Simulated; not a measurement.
Results of a calculation; reference values are marked as such.
How relativity changes the ionisation of the nobelium ion No+ ([Rn] 5f14 7s1) to No2+ ([Rn] 5f14). Spin-unpolarised spherical Kohn-Sham, PBE, point nucleus unless stated (finite: rms radius 5.8989 fm), a radial shooting solver on a logarithmic mesh with Libxc functionals. A level marked "c x" has the speed of light scaled by that factor.

level                        E(No+) (hartree)  E(No2+) (hartree)  IE (eV)   HOMO  <r> HOMO (bohr)
non-rel.                          -32794.3779        -32793.9921   10.500     7s            4.118
scalar-rel.                       -36592.2402        -36591.7646   12.940     7s            3.408
scalar-rel., finite nucleus       -36541.4015        -36540.9273   12.902     7s            3.417
Dirac                             -36811.8120        -36811.3357   12.960  7s1/2            3.411
Dirac, finite nucleus             -36759.4625        -36758.9876   12.923  7s1/2            3.419
Dirac, c x 1.25                   -35020.7232        -35020.2922   11.728  7s1/2            3.718
Dirac, c x 2                      -33563.8274        -33563.4272   10.890  7s1/2            3.979
Dirac, c x 5                      -32910.7319        -32910.3440   10.557  7s1/2            4.097

NIST Atomic Spectra Database: 12.93 eV (theoretical). The relativistic part of the total energy of No+ is -3965 hartree (Dirac, finite nucleus), 12 % of the non-relativistic value. Spin polarisation and multiplet splitting of open shells are left out at every level.

Beside tabulated values, note that relativity, absent from the non-relativistic runs, is large for the heavy elements, and spin-unpolarised runs miss the spin-polarisation part of the exchange energy of open shells, and scalar-relativistic runs lack spin-orbit coupling.

Run times: 16 timed runs behind this took 0.13 to 0.23 s of wall time each (median 0.21 s), on one thread (processor not recorded).
